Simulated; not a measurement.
Consider the redistribution: `C[O][Zr]([NH2])([F])[I]` + `[OH][Ti]([Cl])([Cl])[Cl]` → `C[O][Zr]([NH2])([OH])[F]` + `[Cl][Ti]([Cl])([Cl])[I]`.

Calculated with an electronic-structure code (gas phase, PBE0-D4/def2-TZVP geometries, no zero-point term in ΔE). CCSD(T)/CBS adds triple-zeta CCSD(T) − MP2 to the extrapolated MP2 energy (def2 sets, frozen cores). Elements past krypton have def2 core potentials. For I, Ti, Zr outer-core shells are correlated without core-valence functions, which leaves a few kJ/mol of doubt a bond. Scalar relativity is left out up to krypton. Each species was taken in one conformer, which may not be the lowest.

```json
{"species": "`C[O][Zr]([NH2])([F])[I]`", "CCSD(T)/CBS(def2) energy (Eh)": "-615.40972"}
{"species": "`[OH][Ti]([Cl])([Cl])[Cl]`", "CCSD(T)/CBS(def2) energy (Eh)": "-2304.28409"}
{"species": "`C[O][Zr]([NH2])([OH])[F]`", "CCSD(T)/CBS(def2) energy (Eh)": "-393.73654"}
{"species": "`[Cl][Ti]([Cl])([Cl])[I]`", "CCSD(T)/CBS(def2) energy (Eh)": "-2525.94918"}
```

Work out ΔE.

ΔE = (-393.73654) + (-2525.94918) − (-615.40972) − (-2304.28409) = 0.00809 Eh = +5.1 kcal/mol.

Largest T1 diagnostic among the species: 0.024, so the coupled-cluster value is less sure than usual.

From PBE to PBE0 (25 % exact exchange), in def2-TZVPP and without D4, ΔE moves by +1.7 kcal/mol. The D4 term adds −0.8 kcal/mol with B3LYP and −0.4 kcal/mol with PBE0; it sums over pairs of atoms, weighted by their polarisabilities, and B3LYP, whose exchange is more repulsive, gets the larger term.

B3LYP here is the variant with VWN-RPA as its local correlation; programs differ in this.

Wall times of runs on species here (5 to 12 atoms): PBE0-D4/def2-TZVPP single point (4 runs), 2.9 to 7.5 s each on 2 to 4 threads, plus one NVIDIA H100 GPU for one of the runs; PBE0-D4/def2-TZVP vibrational analysis (3 runs), 77 s to 2.6 min each on 2 to 4 threads, plus one NVIDIA H100 GPU for one of the runs. They ran on various AMD EPYC, Arm Neoverse and Intel Xeon processors (where recorded). Some hosts and some GPUs were shared with other jobs. The program was a development build.
